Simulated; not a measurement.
Isolated molecules relaxed with PBE0-D4/def2-TZVP; ΔE leaves out vibrations. CCSD(T)/CBS adds triple-zeta CCSD(T) − MP2 to the extrapolated MP2 energy (def2 sets, frozen cores). DFT in def2-TZVPP. B3LYP here is the variant with VWN-RPA as its local correlation; programs differ in this. HSE06 is defined as in plane-wave codes. For Ga outer-core shells are correlated without core-valence functions, which leaves a few kJ/mol of doubt a bond. Scalar relativity is left out up to krypton. Each species was taken in one conformer, which may not be the lowest.

Consider the redistribution: `C[SiH2][NH][ZnH]` + `[CH3][GaH][Cl]` → `C[SiH2][GaH][Cl]` + `C[NH][ZnH]`.

`C[SiH2][NH][ZnH]`:

Cartesian coordinates in Å:
```
C -0.087 1.294 0.676
Si 1.077 -0.067 0.132
N 0.161 -1.282 -0.656
Zn -1.640 -1.279 -0.938
H -0.599 1.747 -0.178
H 0.466 2.087 1.184
H -0.840 0.920 1.375
H 1.802 -0.590 1.331
H 2.126 0.521 -0.757
H 0.676 -2.081 -1.000
H -3.143 -1.269 -1.170
```

`[CH3][GaH][Cl]`:

Z-matrix (Å, degrees):
```
C
Ga 1 1.952
H 1 1.089 2 110.9
H 1 1.093 2 110.2 3 121.1
H 1 1.093 2 109.9 3 -120.7
Cl 2 2.160 1 116.2 3 2.5
H 2 1.560 1 130.1 3 -177.6
```

`C[SiH2][GaH][Cl]`:

Z-matrix (Å, degrees):
```
C
Si 1 1.877
H 1 1.092 2 111.0
H 1 1.092 2 110.5 3 -119.9
H 1 1.092 2 111.0 3 120.2
Ga 2 2.407 1 113.5 3 -60.1
H 2 1.490 1 110.4 3 60.5
H 2 1.490 1 110.4 3 179.2
Cl 6 2.164 2 114.3 1 179.9
H 6 1.568 2 133.2 1 -0.1
```

`C[NH][ZnH]`:

Cartesian coordinates in Å:
```
C 0.893 -0.602 -0.142
N 0.082 0.559 0.138
Zn -1.722 0.689 0.159
H 1.535 -0.887 0.703
H 0.263 -1.468 -0.360
H 1.546 -0.464 -1.016
H 0.644 1.371 0.342
H -3.240 0.802 0.176
```

```tsv
level	ΔE (kcal/mol)	difference from CCSD(T)/CBS
LDA (SPW92)	28.6	-5.4
revPBE-D4	27.8	-6.2
BLYP-D4	29.4	-4.6
r2SCAN-D4	32.2	-1.8
B97M-V	32.5	-1.5
PBE0-D4	29.7	-4.3
B3LYP-D4	30.9	-3.1
r2SCANh-D4	32.6	-1.4
HSE06-D4	29.6	-4.4
BHLYP-D4	33.0	-1.0
CAM-B3LYP-D4	32.4	-1.6
ωB97X-V	31.9	-2.1
ωB97M-V	33.4	-0.6
B2PLYP	32.7	-1.3
PBE-QIDH	33.1	-0.9
PBE	27.1	-6.9
revPBE	26.4	-7.6
BLYP	28.3	-5.7
r2SCAN	32.1	-1.9
PBE0	29.3	-4.7
B3LYP	30.2	-3.8
r2SCANh	32.5	-1.5
r2SCAN0	32.9	-1.1
HSE06	29.3	-4.7
BHLYP	32.6	-1.4
LC-ωPBE	31.6	-2.4
RPA@PBE/def2-TZVPP	31.9	-2.1
HF/def2-SVP	31.5	-2.5
MP2/def2-SVP	33.5	-0.5
CCSD/def2-SVP	30.4	-3.6
HF/def2-TZVPP	34.1	0.1
MP2/def2-TZVPP	36.2	2.2
SCS-MP2/def2-TZVPP	35.1	1.1
CCSD/def2-TZVPP	33.6	-0.4
CCSD(T)/def2-TZVPP	33.6	-0.4
HF/def2-QZVPP	34.4	0.4
SCS-MP2/def2-QZVPP	35.5	1.5
HF/CBS(def2)	34.5	0.5
MP2/CBS(def2)	36.7	2.7
CCSD/CBS(def2)	34.1	0.1
CCSD(T)/CBS	34.0	0
```

Largest T1 diagnostic among the species: 0.015.

From r2SCAN to r2SCAN0 (25 % exact exchange), in def2-TZVPP and without D4, ΔE moves by +0.8 kcal/mol. The D4 term adds +0.8 kcal/mol with B3LYP and +0.4 kcal/mol with PBE0; it sums over pairs of atoms, weighted by their polarisabilities, and B3LYP, whose exchange is more repulsive, gets the larger term.

Wall times of runs on species here (7 to 11 atoms): BLYP-D4/def2-TZVPP single point (4 runs), 1.1 to 4.1 s each on 2 to 4 threads; LC-wPBE/def2-TZVPP single point (4 runs), 1.4 to 5.5 s each on 2 to 4 threads; r2SCAN-D4/def2-TZVPP single point (4 runs), 2.2 to 8 s each on 2 to 4 threads; CCSD(T)/def2-SVP single point (2 runs), 2.4 to 9.5 s each on 2 threads; MP2/def2-QZVPP single point (2 runs), 15 to 43 s each on 2 threads; CCSD(T)/def2-TZVPP single point (2 runs), 43 s to 6.2 min each on 2 threads. They ran on various Intel Xeon processors (where recorded). Some hosts were shared with other jobs. The program was a development build.
